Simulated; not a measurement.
CHAuOS⁺, that is Au(CO)(SH) with one electron fewer. Total charge 1; doublet. Geometry PBE-D4/def2-TZVP, that of the neutral singlet; atoms count from 1.

| atom | x (Å) | y (Å) | z (Å) |
| --- | --- | --- | --- |
| Au1 | -0.118 | 0.227 | -0.034 |
| C2 | -1.442 | -1.017 | -0.629 |
| O3 | -2.222 | -1.778 | -0.981 |
| S4 | 1.420 | 1.745 | 0.661 |
| H5 | 2.362 | 0.823 | 0.983 |

In the def2 sets Au takes a core potential; there is no spin–orbit coupling.

Q: Estimate the Mulliken populations from the PBE0/def2-TZVP orbitals of the program.

A: 
```csv
atom,charge (e),spin (α − β),d electrons
Au1,0.46,0.04,9.39
C2,0.12,0.00,–
O3,0.07,0.02,–
S4,0.10,0.97,–
H5,0.25,-0.02,–
```
Mulliken values and Mayer orders depend strongly on the basis.

Q: Where does the spin sit?

A: Summed by element: Au 0.04, C 0.00, O 0.02, S 0.97, H -0.02, of 1 unpaired in all. Largest on single atoms: S4 0.97, Au1 0.04, H5 -0.02.

Q: And the Mayer bond orders between bonded heavy atoms (over 0.3)?

A: Au1–C2 0.93 (1.91 Å); Au1–S4 0.89 (2.27 Å); C2–O3 2.50 (1.15 Å).
